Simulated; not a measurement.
`O/C=N/[SiH3]` + `[F][InH2]` → `[F][InH][SiH3]` + `N=CO`  (formal exchange of groups at the Si–N bond)

Program: an electronic-structure code. Geometries: PBE0-D4/def2-TZVP. ΔE: electronic, gas phase. CBS: MP2 limit from def2 TZ/QZ plus the TZ coupled-cluster correction, frozen cores. This one scheme is used for every species. Functionals use def2-TZVPP. def2 core potentials past Kr. For In outer-core shells are correlated without core-valence functions, which leaves a few kJ/mol of doubt a bond. Each species was taken in one conformer, which may not be the lowest.

| level | ΔE (kcal/mol) |
| --- | --- |
| PBE0-D4 | 1.1 |
| LC-ωPBE | 2.9 |

What does CCSD(T)/CBS give? (Estimate.)

The calculation gave: +2.6 kcal/mol. The listed levels differ from it by -1.5, 0.3 kcal/mol.

Largest T1 diagnostic among the species: 0.016.

Leaving LDA and LC-ωPBE aside and taking each functional with its dispersion term where it has one, the values, not all of them listed here, spread over 4.7 kcal/mol, from PBE-D4 to B97M-V. LDA lies +1.7 kcal/mol from PBE without D4. In def2-TZVPP, CCSD(T) changes the Hartree–Fock value by −3.3 kcal/mol (the triples alone add −0.1 kcal/mol) and MP2 changes it by −2.2 kcal/mol. From BLYP to BHLYP (50 % exact exchange), in def2-TZVPP and without D4, ΔE moves by +2.6 kcal/mol.

CCSD(T)/CBS has its own doubt, a few kJ/mol and more with outer-core shells, so smaller differences from it don't rank the levels.

Wall times of runs on species here (4 to 9 atoms): PBE-D4/def2-TZVPP single point (4 runs), 0.9 to 2.9 s each; LC-wPBE/def2-TZVPP single point (3 runs), 0.9 to 2.9 s each; PBE0-D4/def2-TZVP relaxation (4 runs), 6 to 85 s each; PBE0-D4/def2-TZVP vibrational analysis (4 runs), 18 s to 2.1 min each. They ran on 2 threads of Arm Neoverse V1 or Arm Neoverse V2 (where recorded). Some hosts were shared with other jobs. The program was a development build.
